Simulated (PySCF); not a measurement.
Ligand exchange on a metal centre used in film growth or etching (Ti OCH3-SH). All species are isolated molecules in the gas phase. One relaxed conformer stands for each flexible species; it need not be the lowest.

The charge on the central atom (Mulliken) from two functionals at the same geometries (BP86-D3(BJ)/def2-SVP), both in PySCF: PBE-D3(BJ)/def2-TZVP and B3LYP-D3(BJ)/def2-TZVP. B3LYP has the VWN-RPA correlation part, as in Gaussian. 

| species | PBE-D3(BJ)/def2-TZVP (e) | B3LYP-D3(BJ)/def2-TZVP (e) |
|---|---|---|
| 0 of 4 OCH3 replaced by SH ([Ti(OCH3)4]) | 1.34 | 1.57 |
| 2 of 4 OCH3 replaced by SH ([Ti(OCH3)2(SH)2]) | 1.06 | 1.23 |
| 3 of 4 OCH3 replaced by SH | 0.87 | 1.02 |
| 4 of 4 OCH3 replaced by SH ([Ti(SH)4]) | 0.62 | 0.75 |

Over these rows, drawn at random from the members with no instability flagged (it was tested for open shells, ions and some series alone), PBE minus B3LYP-D3(BJ): mean -0.17 e, from -0.23 e to -0.13 e.
